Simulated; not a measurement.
Energy profile

The step: C₂H₈Si (C[SiH2]C) + AsH₃ → C₂H₉AsSi ([CH3][SiH]([CH3])[AsH2]) + H₂; bonds formed: Si1–As7, H2–H6; bonds broken: Si1–H2, H6–As7 (atoms numbered as in the saddle structure below).

| atom | x (Å) | y (Å) | z (Å) |
| --- | --- | --- | --- |
| Si1 | -0.2232 | -0.0947 | -0.4037 |
| H2 | 0.7839 | -0.1395 | 1.0736 |
| C3 | -1.5940 | 1.0165 | 0.2172 |
| C4 | -0.6115 | -1.9231 | -0.1961 |
| H5 | -0.0749 | 0.0815 | -1.8777 |
| H6 | 1.4871 | 0.5273 | 1.4388 |
| As7 | 2.0162 | 1.3916 | 0.0229 |
| H8 | -1.4058 | 2.0582 | -0.0472 |
| H9 | -2.5422 | 0.7154 | -0.2371 |
| H10 | -1.7000 | 0.9514 | 1.3022 |
| H11 | -0.8628 | -2.1652 | 0.8384 |
| H12 | -1.4501 | -2.2029 | -0.8413 |
| H13 | 0.2487 | -2.5321 | -0.4859 |
| H14 | 3.1820 | 2.2334 | -0.5889 |
| H15 | 2.7467 | 0.0823 | -0.2151 |

Electronic energies by CCSD(T) at an estimated basis limit (MP2 extrapolated from triple and quadruple zeta, plus CCSD(T) − MP2 in triple zeta), on PBE0-D4/def2-TZVP structures; C₂H₁₁AsSi, singlet; no counterpoise correction. Program: an electronic-structure code. Basis: def2-TZVPP and def2-QZVPP. Cores are frozen in the correlated methods. Filled d shells of the heavier atoms are correlated. The def2 sets are not built for correlating such inner shells, so the correlated values are less sure here. Extrapolation: Hartree–Fock as exp(−7.88 √X), correlation as X^−2.97.

Q: Give the profile in kJ/mol, counted from the separated reactants. (To be estimated.)

A: By the calculation:
```csv
point,kJ/mol
"separated: C₂H₈Si (linked as [CH3][SiH2][CH3]; Si1, H2, C3, C4, H5, H8, H9, H10, H11, H12, H13; singlet) + AsH₃ (H6, As7, H14, H15; singlet)",0.0
start structure,-7.7
saddle,248.6
end structure,-17.7
"separated: C₂H₉AsSi (linked as [CH3][SiH]([CH3])[AsH2]; Si1, C3, C4, H5, As7, H8, H9, H10, H11, H12, H13, H14, H15; singlet) + H₂ (H2, H6; singlet)",-14.7
```

T1 diagnostic: at most 0.013.

For scale, one of the runs: CCSD(T)/def2-TZVPP, 306 basis functions, launched by `dft run in.yaml --threads 8 --pin off --events-out ev --progress --plain --max-ram 19148MiB`. Hardware: 8 CPU threads of an Intel Xeon, shared host. Wall time 4.6 min; peak host memory 10 GiB.
